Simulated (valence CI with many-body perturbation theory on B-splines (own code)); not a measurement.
## Fm⁸⁶⁺: what the settings do

Calculated by configuration interaction combined with many-body perturbation theory (CI+MBPT): four valence electrons over a frozen Dirac-Fock core [Ne], a basis of 6 s, 6 p, 5 d, 3 f, 1 g functions for each j, with the one-electron correlation potential Σ1, the two-electron term Σ2, the three-electron term Σ3, Breit, model QED; selected CI, second order for the rest, scaled by the run's own slope (own B-spline code, finite nucleus).

The last digits are not significant, and no measured levels were compared; by estimate large intervals hold to a few tenths of a per cent, small ones and those within an open d or f shell to about a per cent.

The reference run has the lowest level (3s^2 3p1/2^2) J=0 and an ionisation energy of 14186.0 eV. Its largest variational space holds 9966 state functions.

Levels are named by their leading jj configuration (3d3/2^4 stands for four electrons in 3d with j = 3/2), which in mixed levels can hold well under half, so a name can repeat and another be missing.

Changed runs:
A. selection threshold (hartree) 2e-08 → 2e-07; scale of Σ1 1 → 1.1
B. size limit of the variational space 10000 → 6000; shift of the energy in Σ1 (hartree) 0 → 45
C. cutoff of virtual states (hartree) 20000 → 27000
D. factor on the speed of light 1 → 0.9 (bad on purpose)

Excitation energies of the reference run in cm⁻¹, and shifts in cm⁻¹:

| Level | Reference | A | B | C | D |
| --- | --- | --- | --- | --- | --- |
| (3s^2 3p1/2 3p3/2) J=1 | 12838100 | +387 | +187 | +54 | +5279498 |
| (3s^2 3p1/2 3p3/2) J=2 | 12936600 | +387 | +186 | +54 | +5272662 |
| (3s 3p1/2^2 3p3/2) J=2 | 15124300 | +70 | +68 | +81 | +5423988 |
| (3s 3p1/2^2 3p3/2) J=1 | 15381100 | +77 | +86 | +80 | +5398112 |
| (3s^2 3p1/2 3d3/2) J=2 | 15441400 | +94 | +128 | +79 | +5333821 |
| (3s^2 3p1/2 3d3/2) J=1 | 16070500 | +89 | +112 | +80 | +5400182 |
| (3s 3p1/2^2 3d3/2) J=1 | 17786900 | -224 | +10 | +103 | +5487627 |
| (3s 3p1/2^2 3d3/2) J=2 | 17881400 | -224 | +10 | +103 | +5492986 |
| (3s^2 3p1/2 3d5/2) J=2 | 18305600 | +365 | +206 | +80 | +5999267 |
| (3s^2 3p1/2 3d5/2) J=3 | 18336600 | +367 | +208 | +80 | +6001793 |
| (3s 3p1/2^2 3d5/2) J=3 | 20598000 | +47 | +88 | +105 | +6148901 |
| (3s 3p1/2^2 3d5/2) J=2 | 20773700 | +46 | +87 | +105 | +6164685 |
| Ionisation energy (eV) | 14186.0 | +0.15 | +0.079 | +0.0097 | +751.7 |

Time and hardware: 5 timed runs behind this took 11 to 13 s of wall time each (median 12 s), on one thread of Arm Neoverse V1. The hosts were shared with other jobs.
